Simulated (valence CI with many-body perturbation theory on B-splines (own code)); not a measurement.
# Db⁹⁰⁺ in brief

Method: configuration interaction combined with many-body perturbation theory (CI+MBPT): five valence electrons over a frozen Dirac-Fock core [Ne], a basis of 11 s, 11 p, 10 d, 8 f, 5 g, 2 h functions for each j, with the one-electron correlation potential Σ1, the two-electron term Σ2, the three-electron term Σ3, Breit, model QED; selected CI, second order for the rest, scaled by the run's own slope (own B-spline code, finite nucleus).

No measured spectrum was set against this ion. As an estimate, large intervals hold to a few tenths of a per cent, small ones and those within an open d or f shell to about a per cent. Among the levels kept, up to 3800 cm⁻¹ of a level comes from second order outside the variational space, and about a tenth of that is noise between levels of different J, which matters for small intervals.

Levels are named by their leading jj configuration (3d3/2^4 stands for four electrons in 3d with j = 3/2), which in mixed levels can hold well under half, so a name can repeat and another be missing.

Rates and lifetimes use the calculated energies. Strong lines usually hold to 10 to 20 %, long lifetimes can be off by a factor of two.

**Question.** What is the ground level?

**Answer.** (3s^2 3p1/2^2 3p3/2) J=3/2, composition 50 % 3s²3p³ ²P° + 28 % 3s²3p³ ²D° + 23 % 3s²3p³ ⁴S°, g = 1.309.

**Question.** What is the ionisation energy?

**Answer.** 13882 eV; NIST lists 13900 ± 300 eV (theoretical).

**Question.** Where does the other parity begin?

**Answer.** At (3s^2 3p1/2^2 3d3/2) J=3/2, 363.1 eV.

**Question.** How well does LS coupling describe the low levels?

**Answer.** Among the lowest 20 levels the leading LS term, summed over configurations, holds 48 % on average. For single configurations the figures are 45 % in LS and 89 % in jj coupling. Terms mix most in the J = 7/2 level at 2744.5 eV, where the leading one holds 28 %.

**Question.** Name the longest-lived excited levels whose lifetime is computed, and their main decay.

**Answer.** (3s^2 3p1/2 3p3/2 3d5/2) J=9/2 at 2833.8 eV lives 214 ps, mostly by E2 to (3s^2 3p1/2^2 3d5/2) J=5/2; (3s^2 3p1/2 3p3/2 3d3/2) J=7/2 at 2426.3 eV lives 86.6 ps, mostly by E1 to (3s^2 3p1/2 3p3/2^2) J=5/2; (3s^2 3p1/2^2 3d3/2) J=3/2 at 363.1 eV lives 33.9 ps, mostly by E1 to (3s^2 3p1/2^2 3p3/2) J=3/2.

**Question.** Among levels below 5483.6 eV, which E1 lines absorb most strongly from the ground level?

**Answer.** to (3s^2 3p1/2 3p3/2 3d3/2) J=3/2 at 0.4934 nm, f = 0.717; to (3s^2 3p1/2 3p3/2 3d3/2) J=5/2 at 0.4998 nm, f = 0.485; to (3s^2 3p1/2 3p3/2 3d3/2) J=1/2 at 0.4950 nm, f = 0.239.

Run time: the run behind this took 2 min on one thread of Arm Neoverse V2. The host was shared, so the time is rough.
